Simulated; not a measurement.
`[OH][Ti]([OH])([OH])[OH]` + `CC1=CC(C)=[O+][Sn-]([Cl])[O]1` → `CC1=CC(C)=[O+][Ti-]([OH])([OH])([OH])[O]1` + `[OH][Sn][Cl]`  (redistribution)

Calculated with an electronic-structure code (gas phase, PBE0-D4/def2-TZVP geometries, no zero-point term in ΔE). CCSD(T)/CBS adds triple-zeta CCSD(T) − MP2 to the extrapolated MP2 energy (def2 sets, frozen cores). Functionals use def2-TZVPP. B3LYP here is the variant with VWN-RPA as its local correlation; programs differ in this. HSE06 is defined as in plane-wave codes. Elements past krypton have def2 core potentials. For Sn, Ti outer-core shells are correlated without core-valence functions, which leaves a few kJ/mol of doubt a bond. Scalar relativity is left out up to krypton. One conformer a species, not always the lowest.

| level | ΔE (kJ/mol) | difference from CCSD(T)/CBS |
| --- | --- | --- |
| B97M-V | 43.5 | -2.6 |
| B3LYP-D4 | 53.5 | 7.4 |
| r2SCAN0-D4 | 51.1 | 5.0 |
| HSE06-D4 | 53.7 | 7.6 |
| ωB97X-V | 56.0 | 9.9 |
| B2PLYP | 49.2 | 3.1 |
| CAM-B3LYP | 52.8 | 6.7 |
| CCSD(T)/def2-SVP | 45.6 | -0.5 |
| MP2/def2-TZVPP | 51.8 | 5.7 |
| SCS-MP2/def2-QZVPP | 52.8 | 6.7 |
| CCSD(T)/CBS | 46.1 | 0 |

Largest T1 diagnostic among the species: 0.024, so the coupled-cluster value is less sure than usual.

From BLYP to BHLYP (50 % exact exchange), in def2-TZVPP and without D4, ΔE moves by +5.9 kJ/mol. Leaving LDA and LC-ωPBE aside and taking each functional with its dispersion term where it has one, the values spread over 12.5 kJ/mol, from B97M-V to ωB97X-V.

CCSD(T)/CBS has its own doubt, a few kJ/mol and more with outer-core shells, so smaller differences from it don't rank the levels.

Wall-clock times of runs on species here (4 to 21 atoms): PBE0-D4/def2-TZVPP single point (4 runs), 0.75 to 6.5 s each on 4 to 5 threads, plus one NVIDIA H100 GPU for 2 of the runs; CCSD(T)/def2-QZVPP single point, 78 s on 4 threads. They ran on AMD EPYC 7R13 or Arm Neoverse V2 (where recorded). Some hosts and some GPUs were shared, so the times are rough. The program was a development build.
